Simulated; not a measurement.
`[SiH3][Ga]([SiH3])[SiH3]`. Charge 0, multiplicity 1.

Cartesian coordinates in Å:
```
Si 0.195 1.157 2.115
Ga 0.040 0.076 -0.043
Si 1.816 -1.387 -0.791
Si -1.975 0.299 -1.363
H -0.588 2.422 2.182
H -0.366 0.225 3.138
H 1.601 1.460 2.506
H 1.907 -1.466 -2.276
H 3.151 -0.987 -0.265
H 1.525 -2.760 -0.284
H -1.727 0.139 -2.823
H -2.920 -0.780 -0.947
H -2.661 1.603 -1.149
```

Problem. What are the harmonic wavenumbers in cm⁻¹ at PBE0-D4/def2-TZVP (finite differences of forces, unscaled)? (Estimate.)

Solution. Computed: 34i, 5i, 5, 78, 78, 88, 270, 338, 338, 388, 389, 430, 466, 504, 504, 840, 840, 882, 926, 931, 931, 940, 940, 945, 2188, 2188, 2193, 2206, 2206, 2209, 2212, 2215, 2215.

Wall time of a run on this molecule: PBE0-D4/def2-TZVP vibrational analysis, 3.5 min. It ran on 4 threads of Arm Neoverse V2. Shared host; development build.
